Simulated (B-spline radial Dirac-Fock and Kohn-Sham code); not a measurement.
## Form factor and incoherent scattering function of Rn⁺

System: the Rn⁺ ion, configuration [Xe] 4f14 5d10 6s1 6p6 (not the ground configuration).

Input file task.json (cfg lists n, l and occupation; rrms is the nuclear radius in fm):

```json
{"items": [{
  "Z": 86,
  "q": 1,
  "cfg": [[1, 0, 2], [2, 0, 2], [2, 1, 6], [3, 0, 2], [3, 1, 6], [3, 2, 10], [4, 0, 2], [4, 1, 6], [4, 2, 10], [4, 3, 14], [5, 0, 2], [5, 1, 6], [5, 2, 10], [6, 0, 1], [6, 1, 6]],
  "A": 222,
  "rrms": 5.6915,
  "do": ["scatter"],
  "s": [0.0, 0.05, 0.1, 0.15, 0.2, 0.25, 0.3, 0.35, 0.4, 0.45, 0.5, 0.6, 0.7, 0.8, 0.9, 1.0, 1.1, 1.2, 1.4, 1.6, 1.8, 2.0, 2.5, 3.0, 3.5, 4.0, 5.0, 6.0],
  "pz": [0, 0.1, 0.14, 0.2, 0.27, 0.38, 0.54, 0.75, 1.1, 1.5, 2.1, 2.9, 4.0, 5.6, 7.9, 11.0, 15.0, 22.0, 30.0, 42.0, 59.0],
  "hv_scatter": [1000, 2000, 5000, 8047.8, 10000, 17479.3, 50000, 100000]
}]}
```

Run with: `python xray_run.py task.json out`

Method: configuration-average Dirac-Fock orbitals. Computed with a radial finite-basis atomic code. f₀ is the Fourier transform of the spherical electron density, S the Waller-Hartree incoherent function, and s = sin θ/λ.

```tsv
s (Å⁻¹)	f₀	S
0	85.000	0.000
0.05	83.806	1.441
0.1	80.658	4.560
0.15	76.507	7.714
0.2	72.185	10.590
0.25	68.108	13.335
0.3	64.366	15.892
0.35	60.910	18.199
0.4	57.680	20.319
0.45	54.643	22.347
0.5	51.790	24.336
0.6	46.653	28.197
0.7	42.260	31.796
0.8	38.513	35.048
0.9	35.267	37.925
1	32.389	40.445
1.1	29.792	42.669
1.2	27.432	44.674
1.4	23.381	48.264
1.6	20.211	51.489
1.8	17.853	54.440
2	16.139	57.148
2.5	13.386	62.826
3	11.281	66.947
3.5	9.326	69.904
4	7.683	72.146
5	5.648	75.412
6	4.701	77.679
```

f₀ starts at the number of electrons, 85, and has fallen to half at s ≈ 0.69 Å⁻¹. The sum of ⟨r²⟩ over the electrons is 67.05 bohr².
